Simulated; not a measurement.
Ionisation ladder of curium, from Cm to Cm10+. Each ion is in the ground configuration listed by NIST, and IE = E(next ion) - E(this ion). Method: Dirac Kohn-Sham, BLYP, spin-unpolarised, spherical densities, point nucleus; open shells fill j = l - 1/2 first; computed with a radial shooting solver on a logarithmic mesh with Libxc functionals.

| species | configuration | E (hartree) | IE, Delta-SCF (eV) | -e(HOMO) (eV) | HOMO | <r> HOMO (bohr) | IE, NIST (eV) | kind | error (eV) |
|---|---|---|---|---|---|---|---|---|---|
| Cm | [Rn] 5f7 6d1 7s2 | -31367.9373 | 5.393 | 2.094 | 6d3/2 | 3.10 | 5.992 | exp. | -0.599 |
| Cm+ | [Rn] 5f7 7s2 | -31367.7391 | 11.252 | 10.421 | 7s1/2 | 3.48 | 12.4 | semi-emp. | -1.148 |
| Cm2+ | [Rn] 5f8 | -31367.3256 | 22.337 | 15.687 | 5f7/2 | 1.31 | 20.1 | semi-emp. | +2.237 |
| Cm3+ | [Rn] 5f7 | -31366.5048 | 36.790 | 29.295 | 5f7/2 | 1.23 | 37.7 | semi-emp. | -0.910 |
| Cm4+ | [Rn] 5f6 | -31365.1528 | 54.316 | 46.039 | 5f5/2 | 1.14 | 51 | theory | +3.316 |
| Cm5+ | [Rn] 5f5 | -31363.1567 | 71.648 | 62.794 | 5f5/2 | 1.10 | 69 | theory | +2.548 |
| Cm6+ | [Rn] 5f4 | -31360.5237 | 103.13 | 80.679 | 5f5/2 | 1.06 | 97 | theory | +6.1 |
| Cm7+ | [Hg] 5f5 6p4 | -31356.7336 | 108.34 | 93.068 | 5f5/2 | 1.06 | 112 | theory | -3.7 |
| Cm8+ | [Hg] 5f5 6p3 | -31352.7522 | 122.79 | 108.96 | 5f5/2 | 1.05 | 128 | theory | -5.2 |
| Cm9+ | [Hg] 5f5 6p2 | -31348.2398 | 135.49 | 125.32 | 5f5/2 | 1.03 | 144 | theory | -8.5 |
| Cm10+ | [Hg] 5f4 6p2 | -31343.2608 | 156.38 | 145.79 | 5f5/2 | 1.01 | 167 | theory | -10.6 |

Reference values: NIST Atomic Spectra Database (exp. = measured, semi-emp. = semi-empirical, theory = theoretical value adopted there). Errors are taken from the NIST values before rounding. The ionisation energy per charge of the ion left behind rises most, in proportion, at Cm2+ ([Rn] 5f8), from 5.626 to 7.446 eV. Against the entries that are not theoretical the mean signed error is -2.6 % and the largest +11.1 %. Spin polarisation and multiplet splitting are left out, so open shells lie too high by an amount that depends on their filling.

Beside tabulated values, note that spin-unpolarised runs miss the spin-polarisation part of the exchange energy of open shells.

Timing: 12 timed runs behind this took 0.15 to 2.6 s of wall time each (median 0.17 s), on one thread (processor not recorded).
